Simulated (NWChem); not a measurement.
InNH4Cl2; SMILES of its parts N.[Cl][InH][Cl]

```xyz
8

In    -0.1377     0.0004     0.5082
H     -0.7666    -0.0007     2.1012
Cl     0.7869     1.9683    -0.4594
Cl     0.7887    -1.9674    -0.4585
N     -1.8612    -0.0031    -1.0556
H     -1.7069     0.8235    -1.6366
H     -2.8311    -0.0048    -0.7408
H     -1.7030    -0.8311    -1.6335
```
Atoms are numbered in this order, from 1.

Program: NWChem. Coordinates come from a PBE0/def2-SVP optimisation. def2 effective core potentials on In; no spin-orbit coupling.

What does the run give for TPSS/def2-SVP? Quantities: highest occupied level (eV); orbital gap (eV); dipole (D).

The highest occupied level (eV) is -6.73 and the orbital gap (eV) is 5.43. The dipole (D) is 5.86.
